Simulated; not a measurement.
Results of a calculation; reference values are marked as such.
All-electron atom: Bh2+ in [Rn] 5f14 6d4 7s1.

Level of theory: Dirac Kohn-Sham, PBEsol, spin-unpolarised, spherical densities, point nucleus; open shells fill j = l - 1/2 first (a radial shooting solver on a logarithmic mesh with Libxc functionals).

Energy parts (hartree):
| part | energy |
|---|---|
| total | -41874.8145 |
| kinetic | 57861.1652 |
| electron-nucleus | -114185.5328 |
| Hartree | 15081.7155 |
| exchange-correlation | -632.1623 |

Orbitals (lengths in bohr, moments of r in powers of bohr):
orbital  occ.  eigenvalue (hartree)      <r>   <1/r>  small-component weight
1s1/2       2             -6252.206  0.01063   169.7                1.85e-01
2s1/2       2             -1243.089  0.04374   44.60                4.51e-02
2p1/2       2             -1202.735  0.03451   44.28                4.52e-02
2p3/2       4             -893.4487  0.04706   27.21                3.52e-02
3s1/2       2             -328.7842   0.1154   15.74                1.58e-02
3p1/2       2             -310.7916   0.1074   15.57                1.57e-02
3p3/2       4             -236.7609   0.1298   11.02                1.27e-02
3d3/2       4             -210.7219   0.1109   10.92                1.26e-02
3d5/2       6             -197.4161   0.1171   10.19                1.20e-02
4s1/2       2             -91.65533   0.2480   6.703                6.04e-03
4p1/2       2             -83.28074   0.2445   6.564                5.93e-03
4p3/2       4             -62.58106   0.2861   5.012                4.78e-03
4d3/2       4             -50.10370   0.2781   4.844                4.56e-03
4d5/2       6             -46.62005   0.2895   4.583                4.31e-03
4f5/2       6             -30.19411   0.2696   4.361                3.96e-03
4f7/2       8             -29.18984   0.2750   4.264                3.86e-03
5s1/2       2             -22.96482   0.4959   3.072                2.21e-03
5p1/2       2             -19.38825   0.5075   2.948                2.10e-03
5p3/2       4             -13.68630   0.5921   2.346                1.64e-03
5d3/2       4              -8.63996   0.6346   2.135                1.40e-03
5d5/2       6              -7.81835   0.6615   2.026                1.31e-03
6s1/2       2              -4.23620    1.052   1.314                5.93e-04
6p1/2       2              -3.06747    1.145   1.189                4.98e-04
6p3/2       4              -2.04260    1.397  0.9313                3.34e-04
5f5/2       6              -2.03974   0.8219   1.595                8.56e-04
5f7/2       8              -1.88967   0.8441   1.551                8.17e-04
7s1/2       1              -0.82999    2.580  0.4937                9.78e-05
6d3/2       4              -0.81810    1.920  0.6659                1.69e-04
6d5/2       0              -0.74629    2.041  0.6225                1.48e-04
7p1/2       0              -0.58765    3.043  0.4145                6.95e-05
7p3/2       0              -0.46517    3.649  0.3421                5.04e-05

The highest occupied level is 6d3/2 at -22.262 eV. The density falls to 0.001 e/bohr^3 at r = 4.00 bohr.

Run time: the run behind this took 0.28 s on one thread (processor not recorded).
